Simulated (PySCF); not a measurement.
A species of formula C7H11N has this rotational fingerprint, computed with PBE0/pcSseg-1 in PySCF (dipole) on a GFN2-xTB geometry, gas phase:

| Property | Result |
| --- | --- |
| Rotational constants | A = 2866, B = 1468, C = 1249 MHz |
| Dipole components | \|μa\| = 0.34 D, \|μb\| = 0.48 D, \|μc\| = 1.34 D |
| Inertial defect | -115.89 u·Å² |
| κ | -0.73 |

**Question.** Which candidate fits, each taken in the one conformer that was computed?
A. `[CH2:1]=[C:2]([CH:3]1[CH2:4][CH2:5]1)[C@H:6]1[CH2:7][NH:8]1` with C1–C2–C3–C4 -43°, C1–C2–C6–C7 129°
B. `[CH2:1]=[N:2][C@@H:3]1[CH2:4][CH2:5][C@@H:6]2[CH2:7][C@H:8]12` with C1–N2–C3–C4 -127°, N2–C3–C4–C5 -144°, C3–C4–C5–C6 27°, C4–C5–C6–C7 48°, C5–C6–C7–C8 -97°
C. `[CH2:1]=[CH:2][C:3](=[CH2:4])[C:5](=[CH2:6])[CH2:7][NH2:8]` with C1–C2–C3–C4 172°, C2–C3–C5–C6 100°, C3–C5–C7–N8 -177°, C5–C7–N8–H 65° and -177°

**Answer.** C. It is C=CC(=C)C(=C)CN, an asymmetric top, point group C1. The candidates at the same level (rigid rotor, commonest isotopes):

```
                      SMILES  A (MHz)  B (MHz)  C (MHz)  μa (D)  μb (D)  μc (D)  Δ (u·Å²)  point group           rotor
         C=C(C1CC1)[C@H]1CN1     3678     1481     1252    1.34    0.34    0.40    -74.91           C1  asymmetric top
             C=CC(=C)C(=C)CN     2866     1468     1249    0.34    0.48    1.34   -115.89           C1  asymmetric top
C=N[C@@H]1CC[C@@H]2C[C@@H]21     4208     1652     1370    0.19    0.40    1.27    -57.13           C1  asymmetric top
```

`C=C(C1CC1)[C@H]1CN1` has A 28 % too high; `C=N[C@@H]1CC[C@@H]2C[C@@H]21` has A 47 % too high. No structure here is proved a minimum.

Time and hardware: 3 timed runs behind this (PBE0/pcSseg-1 NMR shielding; inputs of 19 atoms) needed 27 to 48 s of wall time each, on one thread of Arm Neoverse V1 (where recorded). Some hosts were shared, so the times are rough.
